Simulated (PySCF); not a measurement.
Ionisation energy of Ra⁺ by level of theory

Ra⁺ [Rn] 7s1 (2S) → Ra²⁺ [Rn] (1S), as a difference of total energies. Computed with PySCF 2.14 in ANO-RCC-VTZP (9s8p5d3f2g, 97 functions), with scalar relativity by spin-free X2C-1e. Correlated levels: valence and next inner shell: [Xe] 4f14 5d10 frozen. The calculations carry no spin-orbit coupling.

| method | ionisation energy (eV) | error (eV) |
| --- | --- | --- |
| UHF | 9.438 | -0.709 |
| MP2 (valence and next inner shell) | 9.966 | -0.181 |
| SCS-MP2 (valence and next inner shell) | 9.865 | -0.282 |
| CCSD (valence and next inner shell) | 9.935 | -0.212 |
| CCSD(T) (valence and next inner shell) | 9.972 | -0.175 |

Reference: 10.147 eV (measured; NIST Atomic Spectra Database, ionization energies).

Errors of the correlated levels include the incompleteness of this basis and the frozen core.
